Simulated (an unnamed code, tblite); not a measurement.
Removing and adding an electron: B(SeMe2)H3 (C₂H₉BSe). The state is a singlet with charge 0. Geometry: PBE0-D4/def2-SVP. The unnamed code, gas phase; energy differences of separate SCF runs; the oxidised species was run as a doublet alone; the reduced species was run as a doublet alone.

```xyz
13

B     0.431    1.627   -0.722
Se   -0.869    0.051   -0.385
C    -0.745   -0.134    1.535
C     0.239   -1.460   -0.862
H     0.314   -0.112    1.825
H    -1.231   -1.064    1.858
H    -1.262    0.731    1.971
H     1.223   -1.339   -0.391
H    -0.243   -2.396   -0.552
H     0.351   -1.439   -1.954
H    -0.176    2.576   -0.251
H     0.513    1.647   -1.941
H     1.454    1.312   -0.132
```

The xTB rows come from tblite. HOMO above LUMO, or a gap near zero within one spin, warns that the state may not be the lowest or that an electron is smeared out.

```tsv
level	−HOMO (eV)	vertical IE (eV)	−LUMO (eV)	vertical EA (eV)	HOMO–LUMO gap (eV)	IE − EA (eV)	remarks
GFN1-xTB	11.22	14.55	6.72	3.35	4.50	11.20	–
GFN2-xTB	10.38	13.22	5.62	3.02	4.76	10.20	–
PBE-D4/def2-TZVP	6.51	9.54	0.93	–	5.58	–	gap within one spin near zero (+1 doublet)
PBE-D4/def2-TZVPD	6.52	–	1.07	-0.49	5.46	–	HOMO above zero (-1 doublet), gap within one spin near zero (-1 doublet)
r2SCAN-D4/def2-TZVP	6.76	9.63	0.66	–	6.10	–	–
r2SCAN-D4/def2-TZVPD	6.77	–	0.74	-0.66	6.03	–	HOMO above zero (-1 doublet)
PBE0-D4/def2-TZVP	7.68	9.73	0.01	–	7.67	–	–
PBE0-D4/def2-TZVPD	7.69	–	0.25	-0.58	7.44	–	HOMO above zero (-1 doublet)
```

   A HOMO above zero means that the electron is unbound at that level or that self-interaction error raises the level; the energy of removing that electron tells which. Raw xTB energy differences between charge states are shifted by several eV; the methods need an empirical correction for them. A negative affinity means that the extra electron isn't bound; its size then hangs on the basis.

Run times (inputs of 13 atoms), wall time, on Arm Neoverse V2: PBE0-D4/def2-TZVP single point in the unnamed code (2 runs), 2.4 to 8 s each on 4 threads; PBE0-D4/def2-TZVPD single point in the unnamed code (2 runs), 3.8 to 22 s each on 4 threads; r2SCAN-D4/def2-TZVPD single point in the unnamed code (2 runs), 6 to 36 s each on 4 threads. The hosts were shared with other jobs. The unnamed code was a development build.
